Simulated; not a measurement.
Geometry optimisation, RKS PBE/def2-SVP.

The input (input.yaml):

```yaml
crystal:
  periodic: [false, false, false]
  atoms:
    - { symbol: O, position_ang: [-0.8961, 0.6627, -1.5439] }
    - { symbol: C, position_ang: [-0.8322, 0.6861, -0.3427] }
    - { symbol: As, position_ang: [0.885, 0.4052, 0.4494] }
    - { symbol: O, position_ang: [0.9616, -1.3808, 0.0626] }
    - { symbol: H, position_ang: [-1.6979, 0.8252, 0.2699] }
    - { symbol: H, position_ang: [0.2954, 0.1887, 1.878] }
    - { symbol: H, position_ang: [1.3455, -1.455, -0.819] }
basis:
  gaussian: { orbitals: def2-SVP }
hamiltonian:
  xc: pbe
relax:
  f_tol: 0.015
  max_steps: 40
output:
  orbitals: {}
```

Launched with:

```bash
$ dft run input.yaml --threads 1 --pin off --max-ram 2048MiB --backend cpu --events-out ev --progress --plain --runs-dir out
```

Problem. Where does it end, and by what steps?

Solution. The run converged. After 12 steps the energy has fallen by 0.309 eV; H5 moved furthest, 0.77 Å.

```csv
step,energy less start (eV),largest force component (eV/Å),accepted
0,0.0000,1.770,yes
1,-0.1732,0.748,yes
2,-0.0028,3.204,no
3,-0.2176,0.824,yes
4,-0.2387,1.313,yes
5,-0.2758,0.498,yes
6,-0.2977,0.224,yes
7,-0.3054,0.161,yes
8,-0.3057,0.178,yes
9,-0.3070,0.331,yes
10,-0.3086,0.147,yes
11,-0.3092,0.040,yes
12,-0.3094,0.008,yes
```

```xyz
7
Properties=species:S:1:pos:R:3
O -1.325 0.190 -1.348
C -0.933 0.730 -0.343
As 0.851 0.302 0.534
O 1.039 -1.372 -0.154
H -1.514 1.565 0.169
H 0.107 -0.137 1.815
H 1.836 -1.346 -0.718
```

Run time: 23 s on 1 thread of Intel(R) Xeon(R) Platinum 8488C (Sapphire Rapids), with other jobs on the host, peak memory 0.13 GiB.
